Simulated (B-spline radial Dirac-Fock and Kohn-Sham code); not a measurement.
# Energy-loss ionisation edge M1 (3s) of At

System: neutral astatine, configuration [Xe] 4f14 5d10 6s2 6p5. Method: the first Born approximation with generalised oscillator strengths from a Dirac-Hartree-Slater potential (longitudinal and transverse terms; continuum final states only, so no white lines or fine structure). Computed with a radial finite-basis atomic code. The edge is taken at 4317.0 eV (tabulated value).

Input file task.json (cfg lists n, l and occupation; rrms is the nuclear radius in fm):

```json
{"items": [{
  "Z": 85,
  "q": 0,
  "cfg": [[1, 0, 2], [2, 0, 2], [2, 1, 6], [3, 0, 2], [3, 1, 6], [3, 2, 10], [4, 0, 2], [4, 1, 6], [4, 2, 10], [4, 3, 14], [5, 0, 2], [5, 1, 6], [5, 2, 10], [6, 0, 2], [6, 1, 5]],
  "A": 210,
  "rrms": 5.5391,
  "do": "eels",
  "beams": [[60, 10], [60, 20], [60, 50], [80, 20], [100, 5], [100, 10], [100, 50], [100, 100], [120, 100], [200, 10], [200, 100], [300, 5], [300, 20], [300, 50]],
  "edges": {"M1": 4317.0}
}]}
```

Launch: `python xray2_run.py task.json out`

Partial cross sections σ(β, Δ) in barn, integrated over a window Δ above the edge and up to the collection semi-angle β, for parallel illumination:

| E₀ (kV) | β (mrad) | Δ = 25 eV | Δ = 50 eV | Δ = 100 eV | Δ = 200 eV | Δ = 300 eV |
| --- | --- | --- | --- | --- | --- | --- |
| 60 | 10 | 0.0726 | 0.146 | 0.288 | 0.551 | 0.790 |
| 60 | 20 | 0.269 | 0.542 | 1.07 | 2.05 | 2.94 |
| 60 | 50 | 1.17 | 2.35 | 4.64 | 8.95 | 12.9 |
| 80 | 20 | 0.344 | 0.694 | 1.37 | 2.63 | 3.78 |
| 100 | 5 | 0.0320 | 0.0646 | 0.127 | 0.243 | 0.349 |
| 100 | 10 | 0.122 | 0.246 | 0.483 | 0.927 | 1.33 |
| 100 | 50 | 1.37 | 2.76 | 5.46 | 10.6 | 15.3 |
| 100 | 100 | 2.61 | 5.29 | 10.5 | 20.3 | 29.4 |
| 120 | 100 | 2.58 | 5.23 | 10.3 | 20.0 | 29.1 |
| 200 | 10 | 0.243 | 0.491 | 0.967 | 1.86 | 2.68 |
| 200 | 100 | 2.47 | 5.04 | 9.97 | 19.3 | 28.1 |
| 300 | 5 | ? | ? | ? | ? | ? |
| 300 | 20 | 0.783 | 1.58 | 3.13 | 6.07 | 8.80 |
| 300 | 50 | 1.59 | 3.22 | 6.37 | 12.4 | 18.0 |

Q: Give the row for 300 kV and 5 mrad.

A: 0.117 b for 25 eV, 0.237 b for 50 eV, 0.465 b for 100 eV, 0.892 b for 200 eV, 1.28 b for 300 eV.
